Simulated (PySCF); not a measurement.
Order these species by their calculated properties.

Species are written as SMILES; each is one conformer at its optimised geometry, gas phase, non-relativistic unless stated; the electronic structure was computed with PySCF and density fitting.

The conformers computed, where there is a choice (atom-mapped SMILES and torsion angles):
- `[F:1][CH:2]([F:3])[O:4][c:5]1[n:6][cH:7][n:8][o:9]1`: F1–C2–O4–C5 149°, C2–O4–C5–N6 -3°
- `[CH2:1]=[C:2]([F:3])/[CH:4]=[CH:5]/[C:6]#[N:7]`: C1–C2–C4–C5 180°
- `[CH2:1]=[CH:2][c:3]1[cH:4][c:5]([F:6])[cH:7][nH:8]1`: C1–C2–C3–C4 0°
- `[CH:1]#[C:2][c:3]1[cH:4][cH:5][cH:6][c:7]([SH:8])[cH:9]1`: H–S8–C7–C6 180°
- `[N:1]#[C:2][Si@H:3]([NH2+:4])[OH:5]`: H–N4–Si3–C2 60°, H–N4–Si3–C2 -122°, H–O5–Si3–C2 98°
- `[NH2+:1][c:2]1[cH:3][cH:4][c:5]([F:6])[cH:7][cH:8]1`: H–N1–C2–C3 0°, H–N1–C2–C3 180°
- `[CH2:1][NH:2][c:3]1[cH:4][c:5](=[O:6])[cH:7][cH:8][s:9]1`: C1–N2–C3–C4 -179°

The conformers of `O=C([CH+][CH]Cl)COCF` [charge +1 and doublet state] aren't listed.

(1) Rank by lowest triplet excitation (Tamm–Dancoff), highest first (TDA PBE0/def2-SVPD at GFN2-xTB geometries).
A. `C=Cc1cc(F)c[nH]1`
B. `N#CC1=CC[C@@H]1F`
C. `C=C(F)/C=C/C#N`
D. `FC(F)Oc1ncno1`

(2) Give the two extremes of that set in kJ/mol.

(3) Rank by lowest singlet excitation, highest first (TDDFT PBE0/def2-SVPD at GFN2-xTB geometries).
A. `[H]/N=C1\[C@H](C#C)C[C@@H]1F`
B. `C#Cc1cccc(S)c1`
C. `Fc1[nH]c[nH+]c1Cl`
D. `N#CC1=CC[C@@H]1F`
E. `FC(F)Oc1ncno1`

(4) Rank by dipole moment, highest first (PBE0/def2-SVPD at GFN2-xTB geometries).
A. `[H]/N=C1\[C@H](C#C)C[C@@H]1F`
B. `N#CC1=CC[C@@H]1F`
C. `n1oc(OC(F)F)nc1`
D. `[nH]1c(C=C)cc(c1)F`

(5) Give the two extremes of that set in atomic units.

(6) Rank by electronic spatial extent ⟨r²⟩ about the centre of nuclear charge, lowest first (PBE0/def2-SVPD at GFN2-xTB geometries).
A. `C#Cc1cccc(S)c1`
B. `N#CC1=CC[C@@H]1F`
C. `C=Cc1cc(F)c[nH]1`
D. `C=C(F)/C=C/C#N`
E. `FC(F)Oc1ncno1`

(7) By how much do the two ends of that ranking differ?

(8) Rank by HOMO energy, highest first (PBE0/def2-SVPD at GFN2-xTB geometries).
A. `C=Cc1cc(F)c[nH]1`
B. `C=C(F)/C=C/C#N`
C. `N#CC1=CC[C@@H]1F`
D. `[H]/N=C1\[C@H](C#C)C[C@@H]1F`
E. `C#Cc1cccc(S)c1`

(9) Rank by isotropic g value, lowest first (unrestricted B3LYP/pcH-1, mean-field spin–orbit at GFN2-xTB geometries).
A. `[NH2+]c1ccc(F)cc1` [radical]
B. `O=C([CH+][CH]Cl)COCF` [radical]
C. `N#C[Si@H]([NH2+])O` [radical]
D. `O=c1ccsc(c1)N[CH2]` [radical]

Answers

(1) D (4.68 eV), B (3.55 eV), A (2.95 eV), C (2.72 eV).

(2) `C=C(F)/C=C/C#N`: 262 kJ/mol; `FC(F)Oc1ncno1`: 452 kJ/mol.

(3) E (6.43 eV), D (5.91 eV), C (5.45 eV), A (4.70 eV), B (4.43 eV).

(4) B (4.80 D), A (3.17 D), D (3.01 D), C (2.03 D).

(5) `FC(F)Oc1ncno1`: 0.80 au; `N#CC1=CC[C@@H]1F`: 1.89 au.

(6) B (720 bohr²), D (963 bohr²), C (1022 bohr²), E (1185 bohr²), A (1561 bohr²).

(7) By 841 bohr², between `C#Cc1cccc(S)c1` and `N#CC1=CC[C@@H]1F`.

(8) A (-5.94 eV), E (-6.56 eV), D (-7.48 eV), B (-7.70 eV), C (-8.34 eV).

(9) D (2.00319), A (2.00335), C (2.00396), B (2.01114).

Cost: 11 timed runs behind this (inputs of 9 to 15 atoms) took 15 s to 2.2 min of wall time each (median 27 s), on one thread of various AMD EPYC, Arm Neoverse and Intel Xeon processors. The hosts were shared with other jobs, which can slow a run.
